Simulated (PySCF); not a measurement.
A PySCF script (with the pyscf-properties extension) for the NMR shieldings of SMILES C=C[Si@@H]([AsH2])O[Si@@H](O)[SiH3], C$_{2}$H$_{11}$AsO$_{2}$Si$_{3}$, on a GFN2-xTB geometry:

```python
import basis_set_exchange as bse
import numpy as np
from pyscf import gto, dft
from pyscf.prop import nmr

atoms = """
C    -2.564627    1.294708   -1.410180
C    -1.827768    1.383148   -0.316192
Si   -1.427351   -0.105104    0.776656
As   -1.654286   -2.075752   -0.444598
O     0.064478    0.088052    1.402265
Si    1.638471    0.412655    1.122307
O     2.503845   -0.330929    2.279194
Si    2.362803   -0.510851   -0.846333
H    -2.974257    0.343089   -1.731636
H    -2.803963    2.141338   -2.035846
H    -1.433696    2.349202   -0.025982
H    -2.251130   -0.056118    1.998131
H    -0.524592   -2.743944    0.277902
H    -0.698415   -1.612488   -1.504883
H     1.708792    1.867390    1.318918
H     2.262602   -0.278008    3.201116
H     1.581240   -0.002183   -1.988550
H     2.264683   -1.976951   -0.930326
H     3.763367   -0.178004   -1.128026
"""
names = dict.fromkeys(["C", "Si", "As", "O", "H"], "pcSseg-1")
basis = {el: gto.basis.parse(bse.get_basis(n, elements=[el], fmt="nwchem")) for el, n in names.items()}
mol = gto.M(atom=atoms, basis=basis, charge=0, verbose=0)
mf = dft.RKS(mol, xc="PBE0")
mf.grids.level = 2
mf.grids.alignment = dft.numint.BLKSIZE   # the property module wants whole blocks of grid points
mf.conv_tol = 1e-9
mf.kernel()

calc = nmr.RKS(mf)   # GIAO
C = mf.mo_coeff
Co = C[:, mf.mo_occ > 0]
resp = mf.gen_response(singlet=True, hermi=2)
def vind(x):   # induced exchange potential for any number of trial vectors
    d = np.einsum("pi,xij,qj->xpq", C, 2 * x.reshape(-1, C.shape[1], Co.shape[1]), Co, optimize=True)
    return np.einsum("xpq,pi,qj->xij", resp(d - d.transpose(0, 2, 1)), C, Co, optimize=True).ravel()
mo1, _ = nmr.rhf.solve_mo1(calc, with_cphf=vind)
sigma = calc.kernel(mo1)
for i, s in enumerate(sigma):   # ppm
    print("%2d %-2s %9.2f" % (i, mol.atom_pure_symbol(i), np.trace(s) / 3))
```

Question: Give the expected output.

Answer: 
```
 0 C      43.69
 1 C      37.70
 2 Si    350.71
 3 As   1903.47
 4 O     234.53
 5 Si    365.62
 6 O     275.01
 7 Si    470.93
 8 H      25.76
 9 H      25.32
10 H      24.85
11 H      25.83
12 H      29.59
13 H      29.66
14 H      26.03
15 H      29.38
16 H      28.50
17 H      28.21
18 H      28.42
```

These numbers come from an equivalent density-fitted implementation of the same equations, which agrees with the script to about 0.01 ppm for H and up to a few tenths of a ppm for heavy atoms, so last digits may differ.

Relativistic effects, spin–orbit coupling among them, are left out; they matter for As and for the light atoms bonded to it.

Size and cost of the density-fitted run: 236 basis functions, 110 s wall time on 1 thread of an Arm Neoverse N1, shared host; peak memory 1.1 GiB.
